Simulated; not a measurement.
ZrCp2(ox) (C₁₂H₁₀O₄Zr) was relaxed with PBE-D4 (def2-SVP) in these states: charge -1 doublet, neutral singlet. The geometries follow in no particular order.

In the def2 sets Zr takes a core potential; there is no spin–orbit coupling.

A:

```xyz
27

Zr    0.013   -0.018    0.000
C     0.358   -2.323    0.837
C    -0.944   -2.313    0.226
C    -1.786   -1.493    1.044
C    -1.020   -0.996    2.129
C     0.315   -1.493    2.011
H     1.220   -2.907    0.495
H    -1.255   -2.875   -0.663
H    -2.826   -1.223    0.821
H    -1.368   -0.276    2.879
H     1.138   -1.311    2.713
C     2.173   -0.667   -1.022
C     2.413    0.574   -0.335
C     1.691    1.591   -1.040
C     1.011    0.991   -2.130
C     1.290   -0.410   -2.128
H     2.626   -1.634   -0.774
H     3.073    0.729    0.528
H     1.609    2.643   -0.737
H     0.313    1.503   -2.805
H     0.931   -1.143   -2.861
O    -1.744    0.797   -0.924
C    -2.261    1.927   -0.477
O    -3.247    2.490   -0.936
C    -1.471    2.514    0.753
O    -1.816    3.552    1.301
O    -0.435    1.771    1.096
```

B:

```xyz
27

Zr   -0.006   -0.047   -0.018
C    -0.931    1.694    1.583
C    -1.037    0.435    2.242
C    -1.996   -0.355    1.533
C    -2.467    0.407    0.433
C    -1.799    1.671    0.449
H    -0.293    2.532    1.890
H    -0.490    0.126    3.143
H    -2.285   -1.384    1.779
H    -3.185    0.069   -0.325
H    -1.950    2.490   -0.268
C     1.496    1.909   -0.596
C     1.517    1.043   -1.727
C     2.154   -0.174   -1.341
C     2.532   -0.060    0.027
C     2.120    1.223    0.494
H     1.082    2.925   -0.568
H     1.096    1.259   -2.718
H     2.297   -1.055   -1.979
H     3.019   -0.840    0.624
H     2.275    1.621    1.506
O     0.232   -2.029    0.429
C    -0.201   -2.979   -0.418
O    -0.102   -4.171   -0.264
C    -0.880   -2.332   -1.694
O    -1.366   -2.990   -2.581
O    -0.831   -0.989   -1.635
```

**Question.** Judge from the bond lengths which geometry belongs to which state (an estimate).

**Answer.** A is the charge -1 doublet (Zr1–O22 2.146 Å, Zr1–O27 2.145 Å, Zr1–C23 3.030 Å); B is the neutral singlet (Zr1–O22 2.046 Å, Zr1–O27 2.046 Å, Zr1–C23 2.966 Å).

At PBE-D4/def2-SVP the highest occupied level of the relaxed charge -1 doublet lies above zero (up to 0.80 eV). By energy differences its removal costs 1.47 eV (each at its own geometry, to the charge 0 singlet, at PBE0-D4/def2-TZVP).

Of two timed runs behind this (PBE-D4/def2-SVP relaxation; inputs of 27 atoms), the shorter took 12 s of wall time and the longer 51 s, on one NVIDIA H100 GPU, with 2 threads of AMD EPYC 7R13. Launch command: `dft run in.yaml --threads 2 --pin off --events-out ev --progress --plain --max-ram 22528MiB --backend cuda --devices 0, --max-vram 18GiB`. The hosts and some GPUs were shared with other jobs. The program was a development build.
